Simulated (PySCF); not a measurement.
Computed with PySCF with TPSSh-D3(BJ)/def2-TZVP // PBE0-D3(BJ)/def2-SVP. Gas-phase values, no solvent. One relaxed conformer stands for a flexible species; it need not be the lowest. Excitations are Tamm–Dancoff values on a coarser integration grid. The basis has no diffuse functions, so Rydberg states are missing or too high.

Reference species: [Al(Cl)3(H2O)] (neutral, multiplicity 1).

| Quantity | Result |
|---|---|
| T1 excitation (TDA) | 6.39 eV |
| S1–T1 gap (TDA) | 0.07 eV |
| S1 excitation (TDA) | 6.46 eV |

Changed species: [Al(Cl)3(pyridine)] (adduct with pyridine; the reference has adduct with H2O).

### Question
What does the change do to the T1 excitation (TDA), S1–T1 gap (TDA) and S1 excitation (TDA)?

### Answer
the T1 excitation (TDA) falls by 2.22 eV, to 4.17 eV; the S1–T1 gap (TDA) falls by 0.06 eV, to 0.01 eV; the S1 excitation (TDA) falls by 2.28 eV, to 4.18 eV.
